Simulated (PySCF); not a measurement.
Identify the unknown among the candidates.

All candidates are C4H9FSi.

- 1H NMR: chemical shifts (computed TMS as zero) by class: 6.47 (1 H), 5.64 (2 H), 4.14 (3 H), 1.81 (3 H) ppm [GIAO PBE0/pcSseg-1]
- UV, strongest line: among the 8 lowest singlet transitions: S2 at 6.91 eV (179 nm, f = 0.476) [TDDFT wB97X-D/def2-SVPD]
- Rotational structure: rotational constants A, B, C: 5.566, 1.265, 1.057 GHz [GFN2-xTB]
- 13C NMR: chemical shifts (computed TMS as zero) by class: 151.0 (1 C), 136.4 (1 C), 86.3 (1 C), 20.5 (1 C) ppm [GIAO PBE0/pcSseg-1]
- NMR, other nuclei: isotropic shieldings of nuclei other than C and H, by class: 431 (1 F), 414 (1 Si) ppm [GIAO PBE0/pcSseg-1]
- UV, first state: lowest singlet excitation: 6.89 eV (180 nm, f = 0.003) [TDDFT wB97X-D/def2-SVPD]

The electronic properties come from PySCF, for the isolated species, density fitting. Levels stand in brackets. Geometry: GFN2-xTB, one conformer, isolated molecule. GFN2-xTB frequencies show an imaginary mode (40i cm⁻¹), so this geometry is no minimum at that level. NMR classes are plain means over equivalent atoms (diastereotopic ones count apart unless rotation or inversion swaps them), as if these changed places fast.

**Question.** Which candidate is it?
A. `C[C@@]1([SiH3])C[C@H]1F`
B. `C/C([SiH3])=C\CF`
C. `C=CC[Si@H](C)F`
D. `FC[C@@H]1CC[SiH2]1`
E. `C[C@@H]1C[SiH2][C@@H]1F`

**Answer.** B. It is `C/C([SiH3])=C\CF`. Numbering: `[CH3:1]/[C:2]([SiH3:3])=[CH:4]\[CH2:5][F:6]`. Its formula, C4H9FSi, gives 1 degree of unsaturation: 0 rings and 1 π bond in the structure found. 4 carbons fall into 4 classes; from least to most shielded: alkene CH carbon [C4] (151.0 ppm), fully substituted alkene carbon [C2] (136.4 ppm), sp3 C–F carbon [C5] (86.3 ppm), allylic carbon [C1] (20.5 ppm). Hydrogen classes from least to most shielded: 1 H on an alkene CH carbon, C4 (6.47 ppm), 2 H on an sp3 C–F carbon, C5 (5.64 ppm), 3 H on an SiH3 silicon, Si3 (4.14 ppm), 3 H on an allylic carbon, C1 (1.81 ppm). The other shieldings belong to: 431 ppm, alkyl fluorine [F6]; 414 ppm, SiH3 silicon [Si3]. By its constants the optimised geometry is an asymmetric top.

The others, at the same levels:
- `C[C@@]1([SiH3])C[C@H]1F` fails: its computed 13C shifts are 78.8 (1 C), 17.8 (1 C), 16.9 (1 C), 6.2 (1 C) ppm, 1H shifts are 4.50 (1 H), 3.78 (3 H), 1.36 (3 H), 0.60 (1 H), 0.56 (1 H) ppm and rotational constant A is 4.609 GHz (against 5.566 GHz).
- `C[C@@H]1C[SiH2][C@@H]1F` fails: its computed 13C shifts are 91.5 (1 C), 40.5 (1 C), 19.4 (1 C), 10.4 (1 C) ppm, 1H shifts are 5.43 (1 H), 4.93 (1 H), 4.80 (1 H), 2.98 (1 H), 1.32 (3 H), 1.31 (1 H), 0.74 (1 H) ppm and strongest line among the 8 lowest singlet transitions is S3 at 7.43 eV (167 nm, f = 0.079) (against S2 at 6.91 eV).
- `C=CC[Si@H](C)F` fails: its computed 13C shifts are 139.5 (1 C), 121.8 (1 C), 30.0 (1 C), -2.5 (1 C) ppm, 1H shifts are 5.96 (1 H), 5.40 (1 H), 5.25 (1 H), 5.21 (1 H), 2.20 (1 H), 2.02 (1 H), 0.30 (3 H) ppm and rotational constant A is 4.875 GHz (against 5.566 GHz).
- `FC[C@@H]1CC[SiH2]1` fails: its computed 13C shifts are 87.4 (1 C), 32.6 (1 C), 25.8 (1 C), 5.4 (1 C) ppm, 1H shifts are 4.92 (1 H), 4.78 (1 H), 4.69 (1 H), 4.58 (1 H), 2.49 (1 H), 2.40 (1 H), 1.98 (1 H), 1.43 (1 H), 1.21 (1 H) ppm and lowest singlet excitation is 7.05 eV (176 nm, f = 0.022) (against 6.89 eV).

Each candidate is one conformer, not necessarily the lowest. Dipoles, sizes and rotational constants follow the conformer. The torsions of the flexible species, by atom-mapped SMILES:
- `[CH3:1]/[C:2]([SiH3:3])=[CH:4]\[CH2:5][F:6]`: C2–C4–C5–F6 179°
- `[CH2:1]=[CH:2][CH2:3][Si@H:4]([CH3:5])[F:6]`: C1–C2–C3–Si4 107°, C2–C3–Si4–C5 -64°
- `[F:1][CH2:2][C@@H:3]1[CH2:4][CH2:5][SiH2:6]1`: F1–C2–C3–C4 64°

Run times: 10 timed runs behind this (inputs of 15 atoms) needed 16 to 63 s of wall time each (median 34 s), on one thread of Arm Neoverse N1 or Arm Neoverse V1 (where recorded). For example: PBE0/pcSseg-1 NMR shielding (5 runs), 16 to 30 s each; TDDFT wB97X-D/def2-SVPD (4 runs), 38 to 63 s each. The times give a sense of scale, and aren't a controlled comparison. Some hosts were shared with other jobs, which can slow a run.
